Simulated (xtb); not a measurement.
Relaxation of C2H11NSi2 (intended: SMILES C[SiH2][SiH2]CN; positions of C1 and Si2 exchanged). Method: GFN2-xTB as run in xtb 6.7.1.

```bash
xtb start.xyz --gfn 2 --chrg 0 --uhf 0 --ohess vtight --cycles 600 --iterations 500
```

```xyz
16

C     -0.137332    -1.296847     0.236033
Si    -0.380286    -2.086034     1.909334
Si     0.334606     0.869830     0.503138
C      0.613236     1.675023    -1.163216
N     -0.621454     1.663526    -1.938155
H     -0.614484    -3.162474     1.779384
H      0.548222    -1.978485     2.506751
H     -1.218927    -1.585423     2.435416
H     -1.368160    -1.435937    -0.555895
H      0.975830    -1.956223    -0.462109
H     -0.780948     1.534915     1.192286
H      1.554684     0.996692     1.313386
H      0.935910     2.724103    -0.992684
H      1.417209     1.132877    -1.707107
H     -0.455670     2.222630    -2.805996
H     -0.802346     0.681883    -2.250660
```

Output:

```
   -------------------------------------------------
          |                Calculation Setup                |
           -------------------------------------------------

          program call               : xtb start.xyz --gfn 2 --chrg 0 --uhf 0 --ohess vtight --cycles 600 --iterations 500
          coordinate file            : start.xyz


molecular fragmentation (1/2 indicates fragments):
1111111122111111
# atoms in fragment 1/2:    14     2
 fragment masses (1/2) :      103.27        2.02
CMA distance (Bohr)    :   3.503
constraining FC (au)   :  0.0500

           -------------------------------------------------
          |                 G F N 2 - x T B                 |
           -------------------------------------------------

        Reference                      10.1021/acs.jctc.8b01176
      * Hamiltonian:
        H0-scaling (s, p, d)           1.850000    2.230000    2.230000
        zeta-weighting                 0.500000
      * Dispersion:
        s8                             2.700000
        a1                             0.520000
        a2                             5.000000
        s9                             5.000000
      * Repulsion:
        kExp                           1.500000    1.000000
        rExp                           1.000000
      * Coulomb:
        alpha                          2.000000
        third order                    shell-resolved
        anisotropic                    true
        a3                             3.000000
        a5                             4.000000
        cn-shift                       1.200000
        cn-exp                         4.000000
        max-rad                        5.000000


          ...................................................
          :                      SETUP                      :
          :.................................................:
          :  # basis functions                  43          :
          :  # atomic orbitals                  41          :
          :  # shells                           23          :
          :  # electrons                        32          :
          :  max. iterations                   500          :
          :  Hamiltonian                  GFN2-xTB          :
          :  restarted?                      false          :
          :  GBSA solvation                  false          :
          :  PC potential                    false          :
          :  electronic temp.          300.0000000     K    :
          :  accuracy                    1.0000000          :
          :  -> integral cutoff          0.2500000E+02      :
          :  -> integral neglect         0.1000000E-07      :
          :  -> SCF convergence          0.1000000E-05 Eh   :
          :  -> wf. convergence          0.1000000E-03 e    :
          :  Broyden damping             0.4000000          :
          :  net charge                          0          :
          :  unpaired electrons                  0          :
          ...................................................

 iter      E             dE          RMSdq      gap      omega  full diag
   1    -16.2212845 -0.162213E+02  0.511E+00    3.74       0.0  T
   2    -16.3173001 -0.960156E-01  0.246E+00    3.62       1.0  T
   3    -16.3178629 -0.562771E-03  0.207E+00    4.02       1.0  T
   4    -16.3231994 -0.533643E-02  0.126E+00    3.95       1.0  T
   5    -16.3208066  0.239280E-02  0.749E-01    3.86       1.0  T
   6    -16.3235639 -0.275734E-02  0.514E-01    3.90       1.0  T
   7    -16.3239236 -0.359739E-03  0.968E-02    3.82       1.0  T
   8    -16.3239295 -0.586409E-05  0.341E-02    3.82       1.0  T
   9    -16.3239296 -0.107615E-06  0.156E-02    3.82       1.6  T
  10    -16.3239303 -0.715811E-06  0.563E-03    3.82       4.4  T
  11    -16.3239303 -0.547135E-08  0.359E-03    3.82       7.0  T
  12    -16.3239303 -0.169586E-07  0.163E-03    3.82      15.3  T
  13    -16.3239303 -0.342374E-08  0.507E-04    3.82      49.3  T
  14    -16.3239303 -0.128821E-09  0.219E-04    3.82     114.0  T

   *** convergence criteria satisfied after 14 iterations ***

         #    Occupation            Energy/Eh            Energy/eV
      -------------------------------------------------------------
         1        2.0000           -0.7515039             -20.4495
       ...           ...                  ...                  ...
        10        2.0000           -0.4438805             -12.0786
        11        2.0000           -0.4299439             -11.6994
        12        2.0000           -0.4199391             -11.4271
        13        2.0000           -0.4111869             -11.1890
        14        2.0000           -0.4028395             -10.9618
        15        2.0000           -0.3783355             -10.2950
        16        2.0000           -0.3624921              -9.8639 (HOMO)
        17                         -0.2220876              -6.0433 (LUMO)
[...]

     #   Z          #   Z                                           value/Å
     1   6 C        2  14 Si                                      1.8976817
     1   6 C        3  14 Si                                      1.9018015
     3  14 Si       4   6 C                                       1.9113236 (max)
     4   6 C        5   7 N                                       1.4593138
     2  14 Si       6   1 H                                       1.4679908
     2  14 Si       7   1 H                                       1.4635509
     2  14 Si       8   1 H                                       1.4629559
     1   6 C        9   1 H                                       1.0909202
     1   6 C       10   1 H                                       1.0914099
     3  14 Si      11   1 H                                       1.4639882
     3  14 Si      12   1 H                                       1.4705442
     4   6 C       13   1 H                                       1.0916588
     4   6 C       14   1 H                                       1.1022558
     5   7 N       15   1 H                                       1.0154952
     5   7 N       16   1 H                                       1.0141082 (min)

 * 5 distinct bonds (by element types)

   Z      Z             #   av. dist./Å        max./Å        min./Å
   1 H    6 C           4     1.0940612     1.1022558     1.0909202
   1 H    7 N           2     1.0148017     1.0154952     1.0141082
Molecule has no symmetry elements
It seems to be the C1 point group
   6 C    7 N           1     1.4593138     1.4593138     1.4593138
   1 H   14 Si          5     1.4658060     1.4705442     1.4629559
   6 C   14 Si          3     1.9036023     1.9113236     1.8976817

           -------------------------------------------------
          |               Frequency Printout                |
           -------------------------------------------------
 projected vibrational frequencies (cm⁻¹)
eigval :       -0.00    -0.00    -0.00     0.00     0.00     0.00
eigval :       42.36    60.39   108.38   120.56   175.02   239.09
eigval :      302.02   448.29   493.34   511.35   581.89   642.23
eigval :      698.23   717.67   728.24   758.44   776.83   788.38
eigval :      795.04   805.74   824.54   953.42  1020.39  1080.12
eigval :     1100.85  1135.98  1248.39  1333.53  1451.41  1490.76
eigval :     1577.80  2198.16  2223.27  2252.40  2261.52  2268.27
eigval :     2814.66  2961.58  2970.64  2973.02  3372.11  3408.91
 reduced masses (amu)
   1: 10.69   2: 17.64   3: 22.53   4: 20.96   5: 16.87   6: 18.68   7: 10.46   8: 12.86
   9:  3.57  10: 12.59  11: 16.52  12:  8.76  13:  7.22  14:  5.16  15:  3.10  16:  6.09
  17:  2.75  18:  8.02  19:  8.34  20:  5.55  21: 10.48  22:  4.21  23:  3.14  24:  2.65
  25:  2.45  26:  6.98  27: 12.16  28:  4.31  29:  1.56  30:  2.15  31: 10.14  32:  4.30
  33:  3.12  34:  4.35  35:  1.93  36:  1.79  37:  1.99  38:  1.88  39:  1.92  40:  1.84
  41:  1.79  42:  1.80  43:  1.75  44:  1.95  45:  1.65  46:  1.61  47:  1.59  48:  1.99
 IR intensities (km·mol⁻¹)
   1:  0.88   2:  0.37   3:  0.09   4:  0.09   5:  0.05   6:  0.21   7:  0.16   8:  2.04
   9:  0.37  10:  1.80  11:  0.67  12: 36.19  13: 28.36  14: 48.88  15:  6.10  16: 28.62
  17: 22.57  18:100.99  19: 37.06  20: 95.06  21:190.68  22:121.41  23:161.29  24:297.07
  25:249.66  26:436.09  27:114.84  28: 79.14  29:  0.53  30: 10.21  31:  3.62  32:114.32
  33: 35.88  34:  4.11  35:  0.07  36:  2.27  37: 27.71  38:254.85  39:375.96  40: 64.76
  41:404.61  42:505.00  43:111.35  44: 48.17  45: 18.10  46: 44.97  47: 24.26  48: 12.54
 Raman intensities (Ä⁴*amu⁻¹)
   1:  0.00   2:  0.00   3:  0.00   4:  0.00   5:  0.00   6:  0.00   7:  0.00   8:  0.00
   9:  0.00  10:  0.00  11:  0.00  12:  0.00  13:  0.00  14:  0.00  15:  0.00  16:  0.00
  17:  0.00  18:  0.00  19:  0.00  20:  0.00  21:  0.00  22:  0.00  23:  0.00  24:  0.00
  25:  0.00  26:  0.00  27:  0.00  28:  0.00  29:  0.00  30:  0.00  31:  0.00  32:  0.00
  33:  0.00  34:  0.00  35:  0.00  36:  0.00  37:  0.00  38:  0.00  39:  0.00  40:  0.00
  41:  0.00  42:  0.00  43:  0.00  44:  0.00  45:  0.00  46:  0.00  47:  0.00  48:  0.00
 output can be read by thermo (or use thermo option).
 writing <g98.out> molden fake output.
 recommended (thermochemical) frequency scaling factor: 1.0
           -------------------------------------------------
          |             Thermodynamic Functions             |
           -------------------------------------------------

c1  symmetry found (for desy threshold:  0.10E+00) used in thermo

          ...................................................
          :                      SETUP                      :
          :.................................................:
          :  # frequencies                          42      :
          :  # imaginary freq.                       0      :
          :  linear?                             false      :
          :  only rotor calc.                    false      :
          :  symmetry                               c1      :
          :  rotational number                       1      :
          :  scaling factor                  1.0000000      :
          :  rotor cutoff                   50.0000000 cm⁻¹ :
          :  imag. cutoff                  -20.0000000 cm⁻¹ :
          :.................................................:

    mode    ω/cm⁻¹     T·S(HO)/kcal·mol⁻¹    T·S(FR)/kcal·mol⁻¹   T·S(vib)
   ------------------------------------------------------------------------
       1     42.36    -1.53417 ( 34.00%)    -1.10532 ( 66.00%)    -1.25111
       2     60.39    -1.32509 ( 68.03%)    -1.00036 ( 31.97%)    -1.22128
       3    108.38    -0.98322 ( 95.67%)    -0.82723 (  4.33%)    -0.97646
       4    120.56    -0.92171 ( 97.13%)    -0.79570 (  2.87%)    -0.91808
       5    175.02    -0.70987 ( 99.34%)    -0.68531 (  0.66%)    -0.70971
       6    239.09    -0.53954 ( 99.81%)    -0.59292 (  0.19%)    -0.53964
   ------------------------------------------------------------------------

   temp. (K)  partition function   enthalpy   heat capacity  entropy
                                   cal/mol     cal/K/mol   cal/K/mol   J/K/mol
 298.15  VIB   789.                 4152.065     26.547     25.851
         ROT  0.282E+06              888.752      2.981     27.923
         INT  0.223E+09             5040.817     29.528     53.774
         TR   0.105E+28             1481.254      4.968     39.853
         TOT                        6522.0714    34.4964    93.6274   391.7372

       T/K    H(0)-H(T)+PV         H(T)/Eh          T*S/Eh         G(T)/Eh
   ------------------------------------------------------------------------
    298.15    0.103936E-01    0.130488E+00    0.444854E-01    0.860022E-01
   ------------------------------------------------------------------------

         :::::::::::::::::::::::::::::::::::::::::::::::::::::
         ::                  THERMODYNAMIC                  ::
         :::::::::::::::::::::::::::::::::::::::::::::::::::::
         :: total free energy         -16.147349543579 Eh   ::
         ::.................................................::
         :: total energy              -16.233351786427 Eh   ::
         :: zero point energy           0.120094080537 Eh   ::
         :: G(RRHO) w/o ZPVE           -0.034091837690 Eh   ::
         :: G(RRHO) contrib.            0.086002242848 Eh   ::
         :::::::::::::::::::::::::::::::::::::::::::::::::::::

optimized geometry written to: xtbopt.xyz


           -------------------------------------------------
          | TOTAL ENERGY              -16.233351786427 Eh   |
          | TOTAL ENTHALPY            -16.102864123601 Eh   |
          | TOTAL FREE ENERGY         -16.147349543579 Eh   |
          | GRADIENT NORM               0.000019357595 Eh/α |
          | HOMO-LUMO GAP               4.695464254926 eV   |
           -------------------------------------------------
```

Outcome: it rearranges (lost C1–H6, C1–H7, C1–H8, Si2–Si3 …; formed C1–Si3, C1–H9, C1–H10, Si2–H6 …), SMILES NC[SiH2]C[SiH3]; minimum. Another start of this set ends 0.84 kcal/mol lower at this level (NCC[SiH2][SiH3]; C1). Bonds are judged by distance (1.2 times the sum of covalent radii, 1.32 for bridging hydrogen, 1.5 where pieces are held stiffly; atoms across a flat four-ring of two O, N, S or halogen bridges, and doubly bridged s-block atoms, are not joined).
